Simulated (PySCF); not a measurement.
A made-up structure of CHB$_{2}$F, closed shell:

```csv
atom,x (Å),y (Å),z (Å)
B1,-0.3042,1.2838,-0.3818
C2,-0.0018,0.0222,-0.0197
B3,0.3041,-1.2478,0.3533
F4,0.2213,2.5284,0.1166
H5,-0.5685,2.3829,-0.6962
```

It is relaxed with PBE-D4/def2-SVP and then PBE0-D4/def2-TZVP (PySCF 2.14 with density fitting (its default auxiliary sets; JK sets also for MP2 and CCSD(T))). Atoms count as bonded within 1.22 times the sum of their covalent radii (H–H: 0.88 Å). The end point is not checked to be a true minimum.

Task: Does its bonding change? (Judge from chemistry; the calculation decides.)

Result: By the calculation: No: no bond forms or breaks.

Where it ends: The first stage lowers the energy by 4.90 eV in 22 steps. It ends as CHB₂F ([B][C][BH][F]):
B1  (-0.077, 1.611, -0.253)
C2  (-0.202, 0.139, -0.145)
B3  (0.398, -1.006, 0.398)
F4  (0.842, 2.416, 0.249)
H5  (-0.983, 2.085, -0.911)
(Å)

Labels in which every atom is bracketed show which atoms are joined, not bond orders.

For scale, one of the runs: PBE0-D4/def2-TZVP relaxation, 130 basis functions, launched by `OMP_NUM_THREADS=2 python run.py`. Time: 66 s of wall clock on 2 CPU threads of an Arm Neoverse V1; the host was shared. Peak host memory: 1.2 GiB.
